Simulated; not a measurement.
Born–Oppenheimer molecular dynamics of CH$_{3}$B$_{2}$FO (8 atoms, charge 0, multiplicity 1). It starts from a relaxed structure.

Theory: RKS PBE0/6-31G.

- ensemble: NVT, Langevin thermostat
- time step: 4 fs
- steps asked: 40
- set temperature: 200 K
- friction: 0.01 /fs
- seed: 77051

First frame:

```xyz
8
Properties=species:S:1:pos:R:3
B -0.781 0.389 1.439
B 0.043 0.240 0.029
O 0.946 0.881 -0.823
C 0.520 -0.474 -1.251
F 1.535 -1.427 -1.167
H -1.877 0.872 1.472
H -0.337 -0.034 2.467
H 0.044 -0.503 -2.223
```

Problem. What does the run give?

Solution. The run went to its last step.

```
steps done                                               : 40
time covered                                             : 160 fs
mean temperature over the second half                    : 6159101 K
spread of the potential energy over the second half      : 10.1 meV per atom
mean potential energy of the second half above the start : 3486.9 meV per atom
```

The temperature shot up to 2e+07 K, far beyond the bath's, so the integration failed: the time step of 4 fs is too long for the fastest motions that this run met, and the later frames carry no physical meaning.

Problem. What happens to the structure?

Solution. Parted: B1–B2 1.64 → 83.45 Å, B1–H6 1.20 → 1208.00 Å, B1–H7 1.20 → 807.82 Å, B2–O3 1.40 → 107.76 Å, B2–C4 1.54 → 107.04 Å, C4–H8 1.08 → 34.21 Å. It ends as B + B + CFO + H + H + H. Pairs count as bonded within 1.25 times the sum of covalent radii (0.12 Å more for H–H). Another seed would give other details.

Problem. How do temperature and energy run in time?

Solution. 
| time (fs) | T (K) | potential energy less start (eV) |
| --- | --- | --- |
| 0 | 175 | 0.000 |
| 12 | 2846 | 1.405 |
| 24 | 8260 | 11.115 |
| 36 | 1432044 | 55.893 |
| 48 | 4698240 | 18.549 |
| 60 | 18233450 | 27.520 |
| 72 | 14344327 | 28.048 |
| 84 | 11289277 | 27.727 |
| 96 | 8881582 | 27.986 |
| 108 | 6978580 | 27.950 |
| 120 | 5476578 | 27.798 |
| 132 | 4315024 | 28.033 |
| 144 | 3402523 | 27.819 |
| 156 | 2676068 | 27.936 |

Time of the run: 89 s on 1 thread of Arm Neoverse V1 (shared host), peak memory 0.12 GiB.
